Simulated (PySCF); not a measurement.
Species: [OsCp(CO)2(PH3)]+, C7H8O2OsP (charge +1 and singlet state).
Bonds: Os1–C2, Os1–C3, Os1–C4, Os1–C5, Os1–C6, Os1–C12, Os1–C14, Os1–P16, C2–C3, C2–C6, C3–C4, C4–C5, C5–C6, C12–O13, C14–O15. Hydrogens: H7 on C2; H8 on C3; H9 on C4; H10 on C5; H11 on C6; H17, H18, H19 on P16.

Method: PBE0-D3(BJ)/def2-SVP geometry optimisation, gas phase, def2 core potentials past Kr in PySCF 2.14.0; density fitting, grid level 1; the optimiser is geomeTRIC in internal coordinates, started from a GFN2-xTB structure with every atom displaced at random (about 0.03 Å).

Step 0: E = -23207.6520 eV
```
atom  x, y, z in Å  |  force x, y, z in eV/Å
Os1     0.2232    0.2053   -0.4473   -2.446   2.928   0.823
C2     -1.0844    0.4192    1.4523    1.203   0.041   0.125
C3     -0.1011    1.4066    1.4899    5.073   0.090   0.309
C4      1.3147    0.7456    1.5020   -8.549  -2.203  -1.064
C5      0.9536   -0.6805    1.4302    1.632   1.111   1.079
C6     -0.4563   -0.8298    1.4510   -0.029  -1.829   0.319
H7     -2.0910    0.6119    1.6153   -2.241   0.239  -0.072
H8     -0.1373    2.4875    1.6676   -0.576  -0.132  -0.420
H9      2.1706    1.2180    1.7408    3.473   1.696   0.438
H10     1.6884   -1.4440    1.6473    0.051  -0.518  -0.303
H11    -0.9809   -1.8007    1.5939    0.355   0.572  -0.421
C12     1.7508    0.3339   -1.5114   -7.013  -1.206   4.449
O13     2.6295    0.4206   -2.1272    8.046   0.876  -5.404
C14    -0.6366    1.6738   -1.5087    2.838  -4.941   2.794
O15    -1.0419    2.5131   -2.0927   -2.009   3.753  -2.366
P16    -0.8393   -1.4137   -1.6933    0.902  -0.468  -0.407
H17    -2.1784   -1.6652   -1.5314   -1.142   0.107   0.374
H18    -0.4043   -2.7261   -1.5034    0.269  -0.478   0.226
H19    -0.8421   -1.4821   -3.0904    0.163   0.362  -0.478
```

**Question.** Estimate the geometry and energy of step 1. (The exact step hangs on the optimiser's Hessian estimate; all steps are aligned on step 0, rigid shifts and turns removed.)

**Answer.** E = -23209.0103 eV, largest force 2.004 eV/Å
```
atom  x, y, z in Å  |  force x, y, z in eV/Å
Os1     0.1902    0.2215   -0.4266   -0.326   0.867   0.050
C2     -1.0769    0.4402    1.4836   -0.586   0.016   0.057
C3     -0.0587    1.4283    1.4908    1.596  -0.587   0.183
C4      1.2018    0.7308    1.4916   -0.195   0.453   0.471
C5      0.9629   -0.6887    1.4654    0.090   0.390   0.670
C6     -0.4539   -0.8391    1.4788    0.089  -0.412   0.208
H7     -2.1410    0.6460    1.6176    0.019  -0.152  -0.298
H8     -0.0979    2.5115    1.6104   -0.419  -0.017  -0.237
H9      2.1419    1.2451    1.6943    0.187  -0.166  -0.410
H10     1.7137   -1.4619    1.6375   -0.107  -0.015  -0.244
H11    -0.9661   -1.7961    1.5757   -0.121  -0.021  -0.209
C12     1.7725    0.3190   -1.5296   -1.719  -0.358   0.966
O13     2.7110    0.4050   -2.1457    1.276   0.140  -0.759
C14    -0.6276    1.6034   -1.4526    0.738  -1.066   0.233
O15    -1.0829    2.4642   -2.0223   -0.688   1.066  -0.556
P16    -0.8390   -1.4290   -1.7113    0.040  -0.544  -0.318
H17    -2.2303   -1.6440   -1.5191    0.092   0.134   0.045
H18    -0.3800   -2.7612   -1.5232    0.003   0.111   0.055
H19    -0.8025   -1.4014   -3.1307    0.030   0.161   0.092
```

The energy changes by -1.3582 eV. The first-order estimate −F·Δx gives -2.4715 eV and the mean of the old and new forces, exact on a quadratic surface, -1.3544 eV. The step makes an angle of 63° with the force vector and moves no atom by more than 0.114 Å.

The cost below is that of the whole optimisation. Hardware: one thread, Arm Neoverse N1 (aarch64), no GPU, shared host with 64 logical CPUs at a one-minute load of 26. Cost: 15 min wall, 1.1 GiB resident at most.
